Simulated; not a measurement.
Basis-set series for `CC#[N+][AlH3-]`. Charge 0, multiplicity 1. The geometry is a stationary point of PBE0-D4/def2-TZVP.

| functional | basis | functions | energy (Eh) | HOMO (eV) | LUMO (eV) |
| --- | --- | --- | --- | --- | --- |
| PBE0-D4 | def2-SVP | 90 | -376.52795 | -7.11 | -0.74 |
| PBE0-D4 | def2-QZVPP | 421 | -376.77715 | -7.16 | -0.83 |
| ωB97M-V | def2-SVP | 90 | -376.71575 | -9.25 | 1.50 |
| ωB97M-V | def2-QZVPP | 421 | -376.97240 | -9.37 | 0.58 |

Problem. Give the rows for def2-TZVPP. (Estimate.)

Solution. Computed: 
| functional | basis | functions | energy (Eh) | HOMO (eV) | LUMO (eV) |
| --- | --- | --- | --- | --- | --- |
| PBE0-D4 | def2-TZVPP | 219 | -376.76221 | -7.15 | -0.80 |
| ωB97M-V | def2-TZVPP | 219 | -376.95810 | -9.36 | 1.37 |

Positive LUMOs are unbound and depend on the basis.

Wall times of runs on this molecule (10 atoms): PBE0-D4/def2-SVP single point, 1.3 s; PBE0-D4/def2-TZVP vibrational analysis, 1.7 min. They ran on 2 threads of AMD EPYC 7R13. The hosts were shared with other jobs. The program was a development build.
